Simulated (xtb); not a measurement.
B2F3, charge +1, singlet, geometry from GFN2-xTB (a state made from the parent by changing its charge); GFN1-xTB (xtb 6.7.1).

Here is a job for xtb.
```
$ xtb mol.xyz --gfn 1 --chrg 1 --etemp 3000 --json

# file mol.xyz
5

F      2.31494773    -0.25956150     0.00875052
B      1.11718203    -0.12526306     0.00422296
B     -0.65556670     0.07350485    -0.00247805
F     -1.16256958     1.24631215     0.11347385
F     -1.40883111    -0.95799609    -0.12319377
```

Question: What does xtb print? Leave out banner, timings and long lists.

Answer: 
```
   ID    Z sym.   atoms
    1    9 F      1, 4, 5
    2    5 B      2, 3

           -------------------------------------------------
          |                Calculation Setup                |
           -------------------------------------------------

           -------------------------------------------------
          |                 G F N 1 - x T B                 |
           -------------------------------------------------

          ...................................................
          :                      SETUP                      :
          :.................................................:
          :  # basis functions                  20          :
          :  # atomic orbitals                  20          :
          :  # shells                           10          :
          :  # electrons                        26          :
          :  # halogen bonds                     0          :
          :  max. iterations                   250          :
          :  Hamiltonian                  GFN1-xTB          :
          :  restarted?                      false          :
          :  GBSA solvation                  false          :
          :  PC potential                    false          :
          :  electronic temp.         3000.0000000     K    :
          :  accuracy                    1.0000000          :
          :  -> integral cutoff          0.2500000E+02      :
          :  -> integral neglect         0.1000000E-07      :
          :  -> SCF convergence          0.1000000E-05 Eh   :
          :  -> wf. convergence          0.2000000E-04 e    :
          :  Broyden damping             0.4000000          :
          :  net charge                          1          :
          :  unpaired electrons                  0          :
          ...................................................

 iter      E             dE          RMSdq      gap      omega  full diag
   1    -17.7831612 -0.177832E+02  0.734E+00    5.48       0.0  T
   2    -17.8859431 -0.102782E+00  0.415E+00    4.76       1.0  T
   3    -17.8882722 -0.232910E-02  0.194E+00    4.64       1.0  T
   4    -17.8892786 -0.100640E-02  0.317E-01    4.51       1.0  T
   5    -17.8898570 -0.578432E-03  0.557E-02    4.60       1.0  T
   6    -17.8898720 -0.149181E-04  0.809E-03    4.61       5.5  T
   7    -17.8898724 -0.418686E-06  0.610E-04    4.61      73.3  T
   8    -17.8898724  0.217234E-09  0.269E-04    4.61     166.4  T
   9    -17.8898724 -0.412715E-09  0.142E-06    4.61   31568.4  T
  10    -17.8898724 -0.106581E-13  0.707E-07    4.61   63256.4  T

   *** convergence criteria satisfied after 10 iterations ***

         :::::::::::::::::::::::::::::::::::::::::::::::::::::
         ::                     SUMMARY                     ::
         :::::::::::::::::::::::::::::::::::::::::::::::::::::
         :: total energy             -17.788985100708 Eh    ::
         :: gradient norm              0.081549914334 Eh/a0 ::
         :: HOMO-LUMO gap              4.607780470016 eV    ::
         ::.................................................::
         :: SCC energy               -17.889872384573 Eh    ::
         :: -> electrostatic           0.195159311328 Eh    ::
         :: repulsion energy           0.101751580418 Eh    ::
         :: dispersion energy         -0.000864296553 Eh    ::
         :: halogen bond corr.         0.000000000000 Eh    ::
         :: add. restraining           0.000000000000 Eh    ::
         :: total charge               1.000000000000 e     ::
         :::::::::::::::::::::::::::::::::::::::::::::::::::::

           -------------------------------------------------
          |                Property Printout                |
           -------------------------------------------------

    * Orbital Energies and Occupations

         #    Occupation            Energy/Eh            Energy/eV
      -------------------------------------------------------------
         1        2.0000           -1.2269483             -33.3870
         2        2.0000           -1.1311541             -30.7803
         3        2.0000           -1.1293658             -30.7316
         4        2.0000           -0.9563943             -26.0248
         5        2.0000           -0.9269662             -25.2240
         6        2.0000           -0.9269076             -25.2224
         7        2.0000           -0.8941359             -24.3307
         8        2.0000           -0.8563452             -23.3023
         9        2.0000           -0.8503017             -23.1379
        10        2.0000           -0.8381607             -22.8075
        11        2.0000           -0.8099779             -22.0406
        12        2.0000           -0.7998732             -21.7657
        13        1.9997           -0.7805850             -21.2408 (HOMO)
        14        0.0003           -0.6112522             -16.6330 (LUMO)
        15        0.0000           -0.5864595             -15.9584
        16                         -0.4526891             -12.3183
        17                         -0.3760180             -10.2320
        18                         -0.0347482              -0.9455
        19                          0.1404161               3.8209
        20                          0.3202994               8.7158
      -------------------------------------------------------------
                  HL-Gap            0.1693328 Eh            4.6078 eV
             Fermi-level           -0.6954696 Eh          -18.9247 eV

  Mulliken/CM5 charges         n(s)   n(p)   n(d)
     1F    -0.02125  0.05128   1.768  5.253  0.000
     2B     0.68290  0.60733   1.167  1.150  0.000
     3B     0.68182  0.56267   0.807  1.512  0.000
     4F    -0.17173 -0.11064   1.776  5.395  0.000
     5F    -0.17173 -0.11064   1.776  5.395  0.000

Wiberg/Mayer (AO) data.
largest (>0.10) Wiberg bond orders for each atom

 ---------------------------------------------------------------------------
     #   Z sym  total        # sym  WBO       # sym  WBO       # sym  WBO
 ---------------------------------------------------------------------------
     1   9 F    1.590 --     2 B    1.546
     2   5 B    2.449 --     1 F    1.546     3 B    0.803
     3   5 B    3.179 --     4 F    1.174     5 F    1.174     2 B    0.803
     4   9 F    1.305 --     3 B    1.174
     5   9 F    1.305 --     3 B    1.174
 ---------------------------------------------------------------------------

Topologies differ in total number of bonds
Writing topology from bond orders to xtbtopo.mol

 dipole moment from electron density (au)
     X       Y       Z
   1.6661  -0.1868   0.0063  total (Debye):    4.261

           -------------------------------------------------
          | TOTAL ENERGY              -17.788985100708 Eh   |
          | GRADIENT NORM               0.081549914334 Eh/α |
          | HOMO-LUMO GAP               4.607780470016 eV   |
           -------------------------------------------------

normal termination of xtb
```
